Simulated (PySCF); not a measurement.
PySCF was given this input:
```python
from pyscf import gto, scf, dft

mol = gto.Mole()
mol.atom = '''
    B    -0.28637515   -0.15312868   -0.02188553
    F    -1.59087124   -0.76497271   -0.07793302
    S    -0.08529971    1.50786723   -0.83325543
    H     1.06203775    1.70107660   -0.64394443
    S     1.05640969   -1.11440980    0.87137755
    H     2.02202585   -0.19562851    0.74276871
'''
mol.basis = 'sto-3g'
mol.verbose = 4
mol.build()

mf = dft.RKS(mol)
mf.xc = 'tpss'
mf.kernel()
g = mf.nuc_grad_method()
grad = g.kernel()
```

Estimate the dipole moment that PySCF with TPSS/STO-3G, gradient returns for this input.

1.51 D

Give the nuclear repulsion energy at the level TPSS/STO-3G, gradient.

180.1759 Eh

What Mulliken (on the basis functions themselves) charges in atom order does TPSS/STO-3G, gradient give?

B1 0.02, F2 -0.08, S3 0.05, H4 -0.02, S5 0.05, H6 -0.02
